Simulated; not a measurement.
Values are calculated unless marked as measured or tabulated.
Task: The table gives one normalised radial function P(r) = r R(r) (large component) of Pa3+ in [Rn] 5f2 (r in bohr). Level of theory: Dirac Kohn-Sham, PBE, spin-unpolarised, spherical densities, finite nucleus; open shells fill j = l - 1/2 first; Fermi nuclear charge, rms radius 5.6995 fm (a radial shooting solver on a logarithmic mesh with Libxc functionals).

r,P
0.0006365,0.0012
0.000741,0.0016
0.0008558,0.0021
0.0009963,0.0028
0.001151,0.0037
0.001339,0.0049
0.001547,0.0063
0.001786,0.0082
0.00208,0.0108
0.002402,0.0139
0.002796,0.0182
0.003229,0.0234
0.003759,0.0304
0.004342,0.0388
0.005014,0.0493
0.005837,0.0632
0.006741,0.0794
0.007848,0.1003
0.009063,0.1241
0.01055,0.1538
0.01219,0.1862
0.01407,0.2224
0.01638,0.2636
0.01892,0.3033
0.02203,0.3427
0.02544,0.3729
0.02961,0.3906
0.0342,0.3867
0.0395,0.3549
0.04598,0.2840
0.0531,0.1777
0.06182,0.0266
0.0714,-0.1420
0.08312,-0.3230
0.09599,-0.4643
0.1109,-0.5384
0.1291,-0.5060
0.149,-0.3514
0.1735,-0.0699
0.2004,0.2586
0.2333,0.5794
0.2694,0.7602
0.3111,0.7437
0.3622,0.4832
0.4183,0.0484
0.487,-0.4969
0.5624,-0.9630
0.6547,-1.2790
0.7562,-1.3546
0.8733,-1.2285
1.017,-0.9558
1.174,-0.6595
1.367,-0.3872
1.579,-0.2034
1.838,-0.0879
2.122,-0.0336
2.451,-0.0107
2.853,-0.0026
3.295,-0.0005
3.836,-0.0001
4.43,0.0000
5.158,0.0000
5.957,0.0000

Which n and l does it have? It may be an empty orbital.

Result: n = 5, l = 1: the number of nodes gives n - l - 1 = 3, the rise at small r points to l (this Dirac orbital starts outside the nucleus as r^gamma with gamma = sqrt((l + 1)^2 - (Z/c)^2) = 1.89; the j = 3/2 orbital of l + 1 starts with the same power, but with a smaller coefficient, and then steepens), and the extent must fit the shell. The curve is that of 5p3/2; the two j differ most near the nucleus, where j = l - 1/2 has the larger amplitude, and in heavy atoms j = l - 1/2 is also the more compact. 5p3/2: eigenvalue -205.67 eV, 3 radial nodes at r = 0.0633, 0.179, 0.424 bohr, <r> = 0.791 bohr, 90 % of the charge inside 1.13 bohr.

Run time: the run behind this took 0.23 s of wall time on one thread (processor not recorded).
